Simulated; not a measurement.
Relaxation of CH7F2GaSi2 (13 atoms, charge 0, multiplicity 1), to a largest force component of 0.015 eV/Å in at most 40 steps.

Theory: RKS BHLYP-D4/def2-SVP.

```xyz
13
Properties=species:S:1:pos:R:3:forces:R:3
C -1.043 -0.903 1.105 -1.68 1.61 -0.30
Si 0.456 0.020 0.544 1.68 -1.23 0.97
Ga 2.048 -1.690 -0.735 141.31 -135.72 -73.54
Si -0.014 1.696 -0.845 -5.38 0.42 -0.98
F -0.877 1.045 -2.206 1.68 1.36 2.62
F -1.110 2.780 -0.045 2.04 -2.01 -1.62
H -1.731 -0.140 1.621 0.93 -1.07 -0.70
H -1.576 -1.254 0.200 0.13 -0.23 0.65
H -0.818 -1.668 1.824 0.04 -0.67 0.21
H 1.153 0.575 1.744 -0.01 0.07 -0.21
H 0.803 -1.611 -1.389 -3.92 -0.53 -3.01
H 1.647 -1.297 -0.517 -138.29 136.75 76.76
H 1.082 2.413 -1.286 1.48 1.24 -0.86
```

Question: Where does it end, and by what steps?

Answer: It did not converge within its limit. After 39 steps the energy has fallen by 46.132 eV; H12 moved furthest, 1.32 Å. The start is strongly strained (largest force component 141 eV/Å), so its close contacts needn't be bonds. Parted: Si2–Ga3 (2.66 → 3.48 Å), Ga3–H12 (0.60 → 2.59 Å). Joined: Si2–H12 (2.07 → 1.50 Å).

```json
{"step": "0", "energy less start (eV)": "0.0000", "largest force component (eV/Å)": "141.307", "accepted": "yes"}
{"step": "2", "energy less start (eV)": "-40.3383", "largest force component (eV/Å)": "14.456", "accepted": "yes"}
{"step": "4", "energy less start (eV)": "-45.0668", "largest force component (eV/Å)": "2.032", "accepted": "yes"}
{"step": "6", "energy less start (eV)": "-45.8859", "largest force component (eV/Å)": "0.634", "accepted": "yes"}
{"step": "8", "energy less start (eV)": "-46.0079", "largest force component (eV/Å)": "0.171", "accepted": "yes"}
{"step": "10", "energy less start (eV)": "-46.0078", "largest force component (eV/Å)": "0.329", "accepted": "no"}
{"step": "12", "energy less start (eV)": "-46.0350", "largest force component (eV/Å)": "0.140", "accepted": "yes"}
{"step": "14", "energy less start (eV)": "-46.0559", "largest force component (eV/Å)": "0.435", "accepted": "yes"}
{"step": "16", "energy less start (eV)": "-46.0866", "largest force component (eV/Å)": "0.477", "accepted": "yes"}
{"step": "18", "energy less start (eV)": "-46.0965", "largest force component (eV/Å)": "0.219", "accepted": "no"}
{"step": "20", "energy less start (eV)": "-46.1135", "largest force component (eV/Å)": "0.065", "accepted": "yes"}
{"step": "22", "energy less start (eV)": "-46.1159", "largest force component (eV/Å)": "0.029", "accepted": "yes"}
{"step": "24", "energy less start (eV)": "-46.1169", "largest force component (eV/Å)": "0.026", "accepted": "yes"}
{"step": "26", "energy less start (eV)": "-46.1179", "largest force component (eV/Å)": "0.107", "accepted": "yes"}
{"step": "28", "energy less start (eV)": "-46.1204", "largest force component (eV/Å)": "0.048", "accepted": "yes"}
{"step": "30", "energy less start (eV)": "-46.1222", "largest force component (eV/Å)": "0.022", "accepted": "yes"}
{"step": "32", "energy less start (eV)": "-46.1251", "largest force component (eV/Å)": "0.135", "accepted": "yes"}
{"step": "34", "energy less start (eV)": "-46.1280", "largest force component (eV/Å)": "0.206", "accepted": "yes"}
{"step": "36", "energy less start (eV)": "-46.1310", "largest force component (eV/Å)": "0.053", "accepted": "yes"}
{"step": "38", "energy less start (eV)": "-46.1316", "largest force component (eV/Å)": "0.025", "accepted": "yes"}
{"step": "39", "energy less start (eV)": "-46.1323", "largest force component (eV/Å)": "0.025", "accepted": "yes"}
```

```xyz
13
Properties=species:S:1:pos:R:3
C -1.088 -1.078 1.151
Si 0.395 0.043 0.928
Ga 2.188 -1.123 -1.816
Si 0.086 1.420 -0.934
F -1.315 1.104 -1.659
F -0.043 2.961 -0.468
H -1.977 -0.482 1.376
H -1.278 -1.641 0.235
H -0.932 -1.782 1.973
H 0.649 0.855 2.143
H 0.510 -0.986 -1.657
H 1.649 -0.739 0.683
H 1.176 1.416 -1.940
```

Time of the run: 3.2 min on 2 threads of Intel(R) Xeon(R) Platinum 8488C (Sapphire Rapids) (shared host), peak memory 0.43 GiB.
